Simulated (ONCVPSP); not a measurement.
LDA (Perdew-Zunger) ONCV dataset for thorium, fully relativistic all-electron reference.

thorium (Th), optimised norm-conserving Vanderbilt (ONCV), made with ONCVPSP 4.0.1 (LDA (Perdew-Zunger), fully relativistic). Core [Xe] 4f14 5d10, reference 6s2 6p6 6d2 7s2. Waves: 6s+7s: rc 3.58 bohr, ncon 4, nbas 9, qcut 3.5 1/bohr, 3 projectors, debl 2.8 Ha; 6p: rc 2.00 bohr, ncon 4, nbas 8, qcut 3.6 1/bohr, 3 projectors, debl 0.5 Ha; 6d: rc 4.00 bohr, ncon 3, nbas 8, qcut 4.5 1/bohr, 2 projectors, debl 3.1 Ha; f scattering state at 0.19 Ha: rc 3.20 bohr, ncon 4, nbas 8, qcut 3.5 1/bohr, 1 projector. Local part: polynomial inside 1.60 bohr (lpopt 3, dvloc0 0 Ha). Core correction: Teter function, fcfact 3, rcfact 1.5.

Open shells are filled in proportion to 2j + 1.

In the p channel the program set the typed energies aside and used -0.788, 0.250, 0.750 Ha (j = l + 1/2; the other j can differ). In the f channel the program set the typed energies aside and used -0.131 Ha (j = l + 1/2; the other j can differ).

All-electron outer shells of the reference configuration (LDA (Perdew-Zunger), scalar-relativistic, ld1.x):

```tsv
shell	level (eV)	outermost node (bohr)	outermost maximum (bohr)
6s	-46.16	0.81	1.40
6p	-23.48	0.92	1.67
7s	-4.57	1.82	3.49
6d	-3.21	1.13	2.43
```

(1) Estimate the cutoffs (Ha) at which the residual kinetic energy of the hardest occupied pseudo-wave falls to 1 and 0.1 mHa per electron.

(2) Does the potential have ghost states?

(3) Which valence shell sets the plane-wave cutoff?

(4) Tests: 6s2 6p6 6d2 7s1; 6s2 6p6 6d2 7s0; 6s2 6p6 6d1 7s0; 5f1 6s2 6p6 6d1 7s2. Which has the largest error in its energy relative to the reference configuration, and how large is it?

Answers

(1) 41 Ha and 52 Ha.

(2) Ghosts flagged at negative energy: p3/2 at -970.2 eV; GHOST(+) flagged for s at 71.9 eV, p3/2 at 141.4 eV. A true bound ghost makes a file unfit for plane-wave use.

(3) 6p: 41 Ha for 1 mHa per electron, against 5 Ha for 6d.

(4) 5f1 6s2 6p6 6d1 7s2, with +648 meV (all-electron minus pseudo) on +0.32 eV.

The ONCVPSP run behind this needed 8.4 s of wall time on one thread (processor not recorded).
